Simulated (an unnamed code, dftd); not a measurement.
Species: C₂H₂N, charge 0, doublet. C2H2N (SMILES [C-]#[N+][CH2], doublet).
B3LYP-D3(BJ)/def2-TZVP minimum from the unnamed code:
```xyz
5

C     -1.1003     0.1172     0.1136
N      0.2172    -0.0231    -0.0224
C      1.3859    -0.1476    -0.1430
H     -1.6290    -0.5396     0.7877
H     -1.6054     0.8842    -0.4538
```
Charge 0, spin multiplicity 2.

Quantity: enthalpy of formation at 298 K (by atomisation, with harmonic B3LYP-D3(BJ) thermal terms and the atoms' measured values of the G2/97 table; no spin-orbit terms), in kcal/mol. UHF or UKS for unpaired electrons; spin-orbit terms are left out. Cores are frozen in correlated methods. Rows without X2C or -DK are non-relativistic. CBS(X,Y): correlation extrapolated as X^-3, Hartree-Fock from the larger set (Q,5: extrapolated as (X+1)exp(-9√X)). A bracket is a step between two methods taken in the basis named. Functionals run without relativity, which enters their misses. '+ core + X2C': CCSD(T) terms for core correlation (cc-pwCVTZ) and scalar relativity (cc-pVTZ-DK). For partners of very few electrons the exact lower level stands in for a higher one. The UHF reference of C2H2N ([C-]#[N+][CH2], doublet) is spin-contaminated (<S^2> up to 0.08 over the pure value in the sets run).

```csv
level,program,enthalpy of formation at 298 K (kcal/mol),difference against the last row
HF/cc-pVQZ,unnamed code,238.2,152.0
"HF/CBS(cc-pVQZ,cc-pV5Z)",unnamed code,238.0,151.8
PBE-D4/def2-TZVPD,unnamed code + dftd4,59.8,-26.4
r2SCANh/def2-TZVPD,unnamed code,87.6,1.4
MP2/cc-pVDZ,unnamed code,123.6,37.4
CCSD/cc-pVTZ,unnamed code,114.6,28.4
CCSD(T)/cc-pVQZ,unnamed code,94.7,8.5
CCSDT(Q)/cc-pVDZ,unnamed code,131.7,45.5
"CCSD(T)/CBS(cc-pVQZ,cc-pV5Z) + [CCSDT(Q) - CCSD(T)]/cc-pVDZ + core + X2C",unnamed code,86.2,0.0
```
